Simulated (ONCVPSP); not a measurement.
# Building the ONCV potential for Se (Z = 34) (LDA (Perdew-Zunger), scalar-relativistic).

```json
{"Element": "Se (Z = 34)", "Generator": "ONCVPSP 4.0.1", "Type": "optimised norm-conserving Vanderbilt (ONCV)", "Functional": "LDA (Perdew-Zunger)", "Relativity": "scalar-relativistic", "Frozen core": "[Ar]", "Valence charge": "16", "Reference configuration": "3d10 4s2 4p3.5 (charge +0.5)", "Partial waves": "4s: rc 1.20 bohr, ncon 4, nbas 9, qcut 5.2 1/bohr, local; 4p: rc 1.70 bohr, ncon 4, nbas 7, qcut 4.8 1/bohr, 2 projectors, debl 2.8 Ha; 3d: rc 1.20 bohr, ncon 3, nbas 8, qcut 12.4 1/bohr, 2 projectors, debl 2.9 Ha", "Local potential": "the s channel", "Core correction": "Teter function, fcfact 4.5, rcfact 1.1"}
```

All-electron outer shells of the reference configuration (LDA (Perdew-Zunger), scalar-relativistic, ld1.x):

| shell | level (eV) | outermost node (bohr) | outermost maximum (bohr) |
| --- | --- | --- | --- |
| 3s | -217.68 | 0.24 | 0.50 |
| 3p | -157.72 | 0.21 | 0.50 |
| 3d | -58.39 | – | 0.45 |
| 4s | -22.10 | 0.70 | 1.49 |
| 4p | -10.95 | 0.74 | 1.77 |

Question: Is a potential produced?

Answer: No. ONCVPSP 4.0.1 stopped with "optimize: ERROR ps0norm > uunorm, code will stop": the continuity conditions at rc already need more norm inside rc than the all-electron wave has, so norm conservation cannot be met. It happened in the s channel.

Time and hardware: the ONCVPSP run behind this lasted 0.44 s of wall time on one thread (processor not recorded).
